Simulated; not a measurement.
Consider the substitution at a C–Si bond: `C[Si]O` + `OCS[SiH3]` → `COCS[SiH3]` + `O[SiH]`.

Computed with an electronic-structure code on PBE0-D4/def2-TZVP structures; ΔE is electronic, products minus reactants. CCSD(T)/CBS adds triple-zeta CCSD(T) − MP2 to the extrapolated MP2 energy (def2 sets, frozen cores). This one scheme is used for every species. Functionals use def2-TZVPP. Each species was taken in one conformer, which may not be the lowest.

`C[Si]O`:

Cartesian coordinates in Å:
```
C 0.423 0.722 0.082
Si -0.533 -0.502 1.188
O -0.998 -1.624 0.062
H 1.256 0.213 -0.420
H 0.831 1.564 0.646
H -0.235 1.123 -0.700
H -0.744 -1.497 -0.858
```

`OCS[SiH3]`:

Cartesian coordinates in Å:
```
O 0.228 -0.939 -1.859
C -0.056 0.335 -1.382
S 1.077 0.928 -0.062
Si 0.076 0.100 1.620
H 0.131 -1.572 -1.141
H 0.087 1.025 -2.213
H -1.086 0.432 -1.020
H 0.927 0.353 2.806
H -0.115 -1.369 1.447
H -1.269 0.708 1.804
```

`COCS[SiH3]`:

```xyz
13

C    -1.473   -1.207    0.337
O    -1.142    0.161    0.399
C    -0.038    0.441    1.184
S     1.567   -0.156    0.513
Si    1.471    0.815   -1.383
H    -1.676   -1.606    1.339
H    -0.666   -1.790   -0.118
H    -2.372   -1.289   -0.272
H     0.012    1.525    1.286
H    -0.111   -0.019    2.178
H     0.520    0.158   -2.315
H     1.068    2.234   -1.198
H     2.840    0.733   -1.950
```

`O[SiH]`:

Z-matrix (Å, degrees):
```
O
Si 1 1.657
H 1 0.961 2 114.2
H 2 1.532 1 94.4 3 180.0
```

```tsv
level	ΔE (eV)
B2PLYP	0.82
HF/CBS(def2)	0.73
```

**Question.** What does CCSD(T)/CBS give? (Estimate.)

**Answer.** The program gave: +0.84 eV. The listed levels differ from it by -0.02, -0.11 eV.

Largest T1 diagnostic among the species: 0.016.

The D4 term adds −0.04 eV with B3LYP and −0.02 eV with PBE0; it sums over pairs of atoms, weighted by their polarisabilities, and B3LYP, whose exchange is more repulsive, gets the larger term. In def2-TZVPP, CCSD(T) changes the Hartree–Fock value by +0.06 eV (the triples alone add −0.00 eV) and MP2 changes it by +0.11 eV.

B3LYP here is the variant with VWN-RPA as its local correlation; programs differ in this.

CCSD(T)/CBS has its own doubt, a few kJ/mol and more with outer-core shells, so smaller differences from it don't rank the levels.

Wall times of runs on species here (4 to 13 atoms): PBE0-D4/def2-TZVPP single point (4 runs), 0.3 to 4.3 s each; PBE0-D4/def2-TZVP relaxation (4 runs), 2.1 to 50 s each; PBE0-D4/def2-TZVP vibrational analysis (3 runs), 6 s to 3 min each; CCSD(T)/def2-TZVPP single point (4 runs), 1 s to 3.1 min each. They ran on 2 to 4 threads of various AMD EPYC and Arm Neoverse processors (where recorded). Some hosts were shared, and the program was a development build.
